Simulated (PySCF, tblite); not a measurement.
**germanol and ammonia**

A gas-phase complex of germanol and ammonia; neutral, singlet. The structure comes from a short search (6 tight-binding starts) and was relaxed by PBE0-D3(BJ)/def2-SVPD; another way of binding may lie lower. No frequency run checks that it is a minimum.

| part | name | SMILES | atoms | charge | multiplicity |
| --- | --- | --- | --- | --- | --- |
| 1 | germanol | [OH][GeH3] | 1–6 | 0 | 1 |
| 2 | ammonia | N | 7–10 | 0 | 1 |

```xyz
10

O     1.197    1.138   -0.280
Ge   -0.194    0.064   -0.014
H     2.031    0.646   -0.440
H    -0.029   -0.725    1.304
H    -1.421    0.983    0.061
H    -0.334   -0.937   -1.182
N     3.643   -0.224   -0.760
H     4.196   -0.289    0.091
H     3.595   -1.155   -1.165
H     4.158    0.363   -1.410
```
(Å; atoms numbered from 1)

Contacts between parts, classed by geometry: H3···N7 1.859 Å (hydrogen bond, 178°).

Interaction energies are complex less parts, with the parts frozen as they stand in it; counterpoise-corrected, in kcal/mol (PySCF).

Problem. Give the interaction energy at each level run.

Solution. 
```json
{"level": "wB97M-D3(BJ)/def2-TZVPD", "interaction": "-7.41", "superposition error removed": "-0.28"}
{"level": "PBE0-D3(BJ)/def2-TZVPD", "interaction": "-8.34", "superposition error removed": "-0.24"}
```

Problem. What holds them together? Decompose the wB97M-D3(BJ)/def2-TZVPD energy: frozen parts, their antisymmetrised product, then relaxation.

Solution. electrostatic -14.7, Pauli repulsion +15.1, orbital relaxation -7.0, dispersion correction -1.1 kcal/mol, which sum to the value before the counterpoise correction; the Pauli term holds the exchange-correlation of the frozen density too. Of the attraction, 64 % is electrostatic, 31 % is orbital relaxation, 5 % is dispersion correction.

The parts were also relaxed and run alone, at the levels used for the complex: shieldings by PBE0/pcSseg-2.

Problem. What does binding change?

Solution. 
```csv
property,alone,in the complex,change
O1–H3 bond (Å),0.961,0.982,+0.021
shielding of H3 (ppm),31.89,25.71,-6.18
shielding of N7 (ppm),262.5,252.4,-10.1
shielding of O1 (ppm),341.2,323.4,-17.8
```

Shieldings and excitations lack spin-orbit coupling, which matters at and next to atoms heavier than Zn.

Run times: 4 timed runs behind this (inputs of 10 atoms) needed 6.2 to 26 s of wall time each, on one thread of AMD EPYC 9R45. For example: PBE0/pcSseg-2 NMR shielding in PySCF, 21 s. The hosts were shared, so the times are rough.
